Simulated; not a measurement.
Trial structure: H8Si4 (intended: SMILES [SiH2]1[SiH2][SiH2][SiH2]1), all coordinates scaled by 1.20.

```xyz
12

Si     0.4757     0.1599     1.8270
Si     1.7662     0.4683    -0.5008
Si    -0.4757    -0.1599    -1.8270
Si    -1.7662    -0.4683     0.5008
H      1.1007    -1.2027     2.7571
H      0.3220     1.6811     2.7073
H      3.0307    -0.7415    -0.7242
H      2.2520     2.1422    -0.7738
H     -0.3220    -1.6811    -2.7073
H     -1.1007     1.2027    -2.7571
H     -2.2520    -2.1422     0.7738
H     -3.0307     0.7415     0.7241
```
Charge 0, spin multiplicity 1.

Level of theory: PBE0-D3(BJ)/def2-TZVP, restricted.

After 6 energy evaluations the energy has fallen by 117.8 kcal/mol and the intended bonds are there. Against the start: Newly counted as bonds: all four Si–Si (2.68 → 2.36 Å) and all eight Si–H (1.76 → 1.49 Å). The end point (D4h): first-order saddle, 72i cm⁻¹. The imaginary mode puckers the ring and moves all eight hydrogens equally. The symmetry of the start probably held the run here.
Pushed off the saddle, the structure relaxes by a further 1.65 kcal/mol and now the bonds are those of the previous point (now against before: another conformation, Si–Si–Si–Si torsions 27° against 0°). The end point (D2d): minimum.

Final geometry:
Bonds (Å): Si1–Si2 2.351, Si1–Si4 2.351, Si1–H5 1.488, Si1–H6 1.490, Si2–Si3 2.351, Si2–H7 1.490, Si2–H8 1.488, Si3–Si4 2.351, Si3–H9 1.488, Si3–H10 1.490, Si4–H11 1.490, Si4–H12 1.488; angles (°): Si2–Si1–Si4 86.7, Si2–Si1–H5 120.1, Si2–Si1–H6 109.3, Si4–Si1–H5 120.1, Si4–Si1–H6 109.3, H5–Si1–H6 109.3, Si1–Si2–Si3 86.6, Si1–Si2–H7 109.3, Si1–Si2–H8 120.1, Si3–Si2–H7 109.3, Si3–Si2–H8 120.1, H7–Si2–H8 109.3, Si2–Si3–Si4 86.7, Si2–Si3–H9 120.1, Si2–Si3–H10 109.3, Si4–Si3–H9 120.1, Si4–Si3–H10 109.3, H9–Si3–H10 109.3, Si1–Si4–Si3 86.6, Si1–Si4–H11 109.3, Si1–Si4–H12 120.1, Si3–Si4–H11 109.3, Si3–Si4–H12 120.1, H11–Si4–H12 109.3.

Bonds are judged by distance (1.2 times the sum of covalent radii, 1.32 for bridging hydrogen, 1.5 where pieces are held stiffly; atoms across a flat four-ring of two O, N, S or halogen bridges, and doubly bridged s-block atoms, are not joined).
